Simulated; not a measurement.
The numbers below are computed, except where a source is named.
Coulomb parameter of the 6d shell of neutral hassium in the model configuration [Rn] 5f14 6d4.5 7s2 7p1.5, as a second difference U = [E(n + 0.5) + E(n - 0.5) - 2 E(n)] / (0.5)^2 with all orbitals relaxed. "Bare": the charge of the atom changes with n. "Screened": the 7p shell takes up the change at fixed total charge, which measures U(6d,6d) + U(7p,7p) - 2 U(6d,7p). Code: a radial shooting solver on a logarithmic mesh with Libxc functionals. Model: scalar-relativistic Kohn-Sham, LDA (Slater exchange, Perdew-Wang correlation), spin-unpolarised, spherical densities, point nucleus.

case                       configuration  E - E(n) (eV)
start          [Rn] 5f14 6d4.5 7s2 7p1.5          0.000
bare +0.5        [Rn] 5f14 6d5 7s2 7p1.5         -3.770
bare -0.5        [Rn] 5f14 6d4 7s2 7p1.5          5.826
screened +0.5      [Rn] 5f14 6d5 7s2 7p1         -3.124
screened -0.5      [Rn] 5f14 6d4 7s2 7p2          3.567

U(bare) = 8.222 eV, U(screened by 7p) = 1.773 eV, against the Slater integral F0(6d,6d) = 12.676 eV with frozen orbitals. The step up makes a negative ion, whose loosely bound charge lowers the bare value.

Cost: 5 timed runs behind this needed 0.32 to 0.39 s of wall time each (median 0.34 s), on one thread (processor not recorded).
